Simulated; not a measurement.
Reactions of F2H5NO2Si2 (`O[SiH](F)N[SiH](O)F`).

Isolated molecules relaxed with PBE0-D4/def2-TZVP; ΔE leaves out vibrations. CBS: MP2 limit from def2 TZ/QZ plus the TZ coupled-cluster correction, frozen cores. This one scheme is used for every species. Double bonds are as drawn, so ΔE can hold a change between cis and trans. Functionals use def2-TZVPP. Elements past krypton have def2 core potentials. For Sb outer-core shells are correlated without core-valence functions, which leaves a few kJ/mol of doubt a bond. One conformer a species, not always the lowest.

```csv
reaction,B2PLYP (eV),HF/CBS(def2) (eV),r2SCAN-D4 (eV)
`O[Si@@H](F)N[Si@@H](O)F` + `B[Si](O)(F)F` → `B[SiH](O)F` + `O[SiH](F)N[Si](O)(F)F`,0.12,0.09,0.09
`O[Si@@H](F)N[Si@@H](O)F` + `O[SiH2]/C=C/[SiH3]` → `O[SiH2]/C=C\[SiH](O)F` + `O[SiH](F)N[SiH3]`,0.20,0.28,0.18
`O[Si@@H](F)N[Si@@H](O)F` → `O[Si](O)(F)N[SiH2]F`,0.03,-0.02,0.03
`O[Si@@H](F)N[Si@@H](O)F` + `COCC=O` → `O[SiH](F)N[SiH2]F` + `O=CCOCO`,1.75,1.78,1.75
`O[Si@@H](F)N[Si@@H](O)F` + `C[SiH](N)CN` → `C[Si@H](O)N[Si@@H](O)F` + `NC[SiH](N)F`,-0.06,-0.04,-0.05
`O[Si@@H](F)N[Si@@H](O)F` + HCl → `O[Si@H](F)N[Si@H](O)Cl` + H–F,0.54,0.69,0.50
`O[Si@@H](F)N[Si@@H](O)F` + `[SiH3][SbH][Cl]` → `O[Si@H](F)N[Si@H](O)Cl` + `[F][SbH][SiH3]`,0.91,1.03,0.86
`O[Si@@H](F)N[Si@@H](O)F` + H₂ → `O[SiH2]N[SiH](O)F` + H–F,1.54,1.53,1.63
`O[Si@@H](F)N[Si@@H](O)F` → `O[SiH2]N[Si](O)(F)F`,0.09,0.06,0.08
`O[Si@@H](F)N[Si@@H](O)F` + `C[SiH](O)O[SiH3]` → `C[Si@H](O)O[Si@@H](O)F` + `O[SiH](F)N[SiH3]`,-0.06,-0.03,-0.07
```

(1) Give the CCSD(T)/CBS values in the same order. (An estimate is asked.)

Largest T1 diagnostic: 0.014, for `[F][SbH][SiH3]`.

## Answers

(1) The calculation gave: 0.11, 0.18, 0.02, 1.77, -0.05, 0.46, 0.92, 1.51, 0.08, -0.08 eV.

Wall times of runs on species here (2 to 15 atoms): PBE0-D4/def2-TZVPP single point (24 runs), 0.05 to 14 s each on 2 to 4 threads, plus one NVIDIA H100 GPU for 11 of the runs; PBE0-D4/def2-TZVP vibrational analysis (10 runs), 0.15 s to 3.4 min each on 2 to 4 threads. They ran on various AMD EPYC, Arm Neoverse and Intel Xeon processors (where recorded). Some hosts and some GPUs were shared, and the program was a development build.
